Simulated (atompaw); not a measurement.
# Logarithmic derivatives: zirconium, PAW (atompaw)

atompaw 4.2.0.5 input, output lines left out:

```
Zr 40
LDA-PW scalarrelativistic loggrid 1500 logderivrange -6 5 276
5 5 4 0 0 0
5 0 1
5 1 0
4 2 3
0 0 0
c
c
c
v
v
c
c
v
v
c
v
2
2.70 2.05 2.20 1.85
n
n
y
0.15
n
custom polynom gramschmidtortho besselshape
bessel
1.60
2.70
1.50
2.10
2.70
2.70
```

The phase is arctan(r·u′/u) with u = r·R(r), unwrapped; energies in Ry, scanned from -6 to 5 Ry. A pole is an energy at which the radial function vanishes at the test radius. The pseudo phase is shifted by a multiple of π to meet the all-electron one at the reference energy, and phase errors are pseudo minus all-electron; the curves can meet again beyond the range given. Levels narrower than the energy grid can be missing from the lists of poles.

Problem. For each channel, where are the poles, and over which energies does the pseudopotential scatter like the atom?

Solution.

| channel | radius (bohr) | reference energy (Ry) | poles, all-electron | poles, pseudo | unbroken range about the reference energy with phases within 0.05 rad | phase error 1 Ry above the reference energy (rad) |
| --- | --- | --- | --- | --- | --- | --- |
| s | 2.72 | -0.30 | -3.80, 2.75 | -3.80, 2.64 | below 4.4 | -0.004 |
| p | 2.72 | -0.09 | -2.11, 3.92 | -2.11, 3.93 | the whole range | +0.000 |
| d | 2.72 | -0.18 | 0.48 | 0.48 | below 2.6 | +0.000 |

Phases in the p channel:

```tsv
E (Ry)	all-electron	pseudo
-6.00	1.409	1.409
-5.52	1.400	1.400
-5.04	1.390	1.390
-4.56	1.377	1.377
-4.08	1.361	1.361
-3.60	1.336	1.336
-3.12	1.294	1.294
-2.64	1.151	1.151
-2.16	-1.512	-1.512
-1.68	-1.749	-1.749
-1.20	-1.824	-1.824
-0.72	-1.898	-1.898
-0.24	-2.006	-2.006
0.24	-2.216	-2.216
0.72	-2.756	-2.756
1.20	-3.753	-3.752
1.68	-4.273	-4.273
2.16	-4.475	-4.475
2.64	-4.578	-4.578
3.12	-4.642	-4.641
3.60	-4.687	-4.687
4.08	-4.724	-4.723
4.56	-4.757	-4.756
```

Time and hardware: the atompaw run behind this took 4.9 s (wall time) on one thread (processor not recorded).
